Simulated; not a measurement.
A set of 12 reactions (ligand exchange), with CCSD(T)/CBS values in kJ/mol:

```csv
reaction,ΔE
`[F][Al]([F])[Cl]` + `OCC(F)(F)F` → `[F][Al]([F])[O]CC(F)(F)F` + HCl,9.5
`F[SiH2]NP` + `[SeH][SiH2][SeH]` → `P[Se][SiH2][SeH]` + `N[SiH2]F`,-41.9
`N[SiH2]O[SiH2][SiH3]` + `[NH2][GeH2][NH2]` → `N[SiH2][NH][GeH2][NH2]` + `O[SiH2][SiH3]`,54.9
`N[SiH2]O[SiH2][SiH3]` + `BNC` → `BN(C)[SiH2]N` + `O[SiH2][SiH3]`,82.9
`F[Si](F)(F)B(Cl)Cl` + `N=C=O` → `O=C=N[Si](F)(F)F` + `ClBCl`,-125.0
`[AlH2][C]1=C[SiH2]C1` + `O/C=N/[SiH3]` → `[AlH2][O]/C=N\[SiH3]` + `C1=C[SiH2]C1`,-113.2
`[CH3][GaH][GeH2][F]` + `C[SeH]` → `[CH3][GaH][Se]C` + `[F][GeH3]`,-82.3
`CN(C)B[SiH3]` + `[NH2][AlH][SeH]` → `[SiH3][NH][AlH][SeH]` + `BN(C)C`,-72.1
`[SiH3][NH][SnH3]` + `[OH][In]([SH])[Cl]` → `[SiH3][O][In]([SH])[Cl]` + `[NH2][SnH3]`,-42.3
`CC(Cl)BS` + HCl → `SBCl` + `CCCl`,-82.5
`CS[S][SnH3]` + `N[SiH3]` → `[SiH3][NH][SnH3]` + `CSS`,58.1
`F[SiH2]N([SiH3])[SiH3]` + `CN[SiH2]Cl` → `CN([SiH2]F)[SiH2]Cl` + `[SiH3]N[SiH3]`,6.9
```

Computed with an electronic-structure code on PBE0-D4/def2-TZVP structures; ΔE is electronic, products minus reactants. CCSD(T)/CBS adds triple-zeta CCSD(T) − MP2 to the extrapolated MP2 energy (def2 sets, frozen cores). This one scheme is used for every species. Double bonds are as drawn, so ΔE can hold a change between cis and trans. DFT in def2-TZVPP. B3LYP here is the variant with VWN-RPA as its local correlation; programs differ in this. def2 core potentials past Kr. For Ga, Ge, In, Se, Sn outer-core shells are correlated without core-valence functions, which leaves a few kJ/mol of doubt a bond. Scalar relativity is left out up to krypton. One conformer a species, not always the lowest. Close contacts that the SMILES don't draw, and that count in the energies: F···Al 2.03 Å in `[F][Al]([F])[O]CC(F)(F)F`.

Q: Give the mean, mean absolute and largest difference (level minus CCSD(T)/CBS, kJ/mol) for: B3LYP-D4, ωB97X-V, ωB97M-V, B2PLYP, PBE, B3LYP, HF/def2-TZVPP, SCS-MP2/def2-TZVPP, CCSD(T)/def2-TZVPP, HF/def2-QZVPP, MP2/def2-QZVPP, SCS-MP2/def2-QZVPP, HF/CBS(def2), MP2/CBS(def2). (An estimate is asked.)

A: the program gave:
```
             level  mean  mean absolute  largest
          B3LYP-D4   2.2            2.7      6.4
           ωB97X-V   1.3            2.5      6.0
           ωB97M-V   0.8            1.7      5.8
            B2PLYP  -0.5            2.8     -8.0
               PBE   5.2            9.3     22.1
             B3LYP   1.1            3.9    -11.9
     HF/def2-TZVPP  -4.0           12.6    -33.9
SCS-MP2/def2-TZVPP  -2.6            3.5     -9.0
CCSD(T)/def2-TZVPP  -0.6            1.7     -5.2
     HF/def2-QZVPP  -4.4           13.2    -35.6
    MP2/def2-QZVPP  -2.2            2.9     -8.0
SCS-MP2/def2-QZVPP  -2.4            3.5     -9.5
      HF/CBS(def2)  -4.5           13.3    -35.9
     MP2/CBS(def2)  -1.9            3.4     -7.6
```

The largest T1 diagnostic in the set is 0.018, for `N=C=O` (customary mark 0.02).

CCSD(T)/CBS is a level of theory with its own doubt, and the functionals carry their triple-zeta basis error, so these figures describe this set and don't rank the functionals.

Wall-clock times of runs on species here (2 to 15 atoms): PBE0-D4/def2-TZVPP single point (44 runs), 0.2 to 19 s each on 2 to 4 threads, plus one NVIDIA H100 GPU for 4 of the runs; wB97X-V/def2-TZVPP single point (44 runs), 0.6 to 30 s each on 2 to 4 threads, plus one NVIDIA H100 GPU for 4 of the runs; wB97M-V/def2-TZVPP single point (44 runs), 0.8 to 41 s each on 2 to 4 threads, plus one NVIDIA H100 GPU for 4 of the runs; MP2/def2-QZVPP single point (36 runs), 4.4 to 74 s each on 2 to 4 threads, plus one NVIDIA H100 GPU for 5 of the runs; PBE0-D4/def2-TZVP relaxation (44 runs), 0.65 s to 3.4 min each on 2 to 4 threads, plus one NVIDIA H100 GPU for 5 of the runs; PBE0-D4/def2-TZVP vibrational analysis (31 runs), 1.5 s to 7.7 min each on 2 to 4 threads. They ran on various AMD EPYC, Arm Neoverse and Intel Xeon processors (where recorded). Some hosts and some GPUs were shared with other jobs. The program was a development build.
